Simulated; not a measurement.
Reactions of C5H10 (`CC1CC1C`).

Program: an electronic-structure code. Geometries: PBE0-D4/def2-TZVP. ΔE: electronic, gas phase. CBS: MP2 limit from def2 TZ/QZ plus the TZ coupled-cluster correction, frozen cores. DFT in def2-TZVPP. B3LYP here is the variant with VWN-RPA as its local correlation; programs differ in this. For Br, Se outer-core shells are correlated without core-valence functions, which leaves a few kJ/mol of doubt a bond. Scalar relativity is left out up to krypton. One conformer a species, not always the lowest.

```csv
reaction,CCSD(T)/CBS(def2) (kJ/mol)
`C[C@H]1C[C@@H]1C` + `FB(S)Cl` → `CSB(F)Cl` + `CC1CC1`,13
`C[C@H]1C[C@@H]1C` + `CB(O)Br` → `COB(C)Br` + `CC1CC1`,60
`C[C@H]1C[C@@H]1C` + `N[SiH2][SiH2]N` → `CN[SiH2][SiH2]N` + `CC1CC1`,49
`C[C@H]1C[C@@H]1C` + `NC=[Se]` → `CNC=[Se]` + `CC1CC1`,?
```

Task: Fill in the missing values. (Best estimate.)

Result: the program gave: `C[C@H]1C[C@@H]1C` + `NC=[Se]` → `CNC=[Se]` + `CC1CC1`: +20.5 kJ/mol.

Largest T1 diagnostic: 0.017, for `NC=[Se]`.

Wall-clock times of runs on species here: CCSD(T)/def2-TZVPP single point (10 runs), 19 s to 20 min each. They ran on 2 to 4 threads of various AMD EPYC, Arm Neoverse and Intel Xeon processors (where recorded), plus one NVIDIA H100 GPU for one of the runs. Some shared hosts and GPUs; development build.
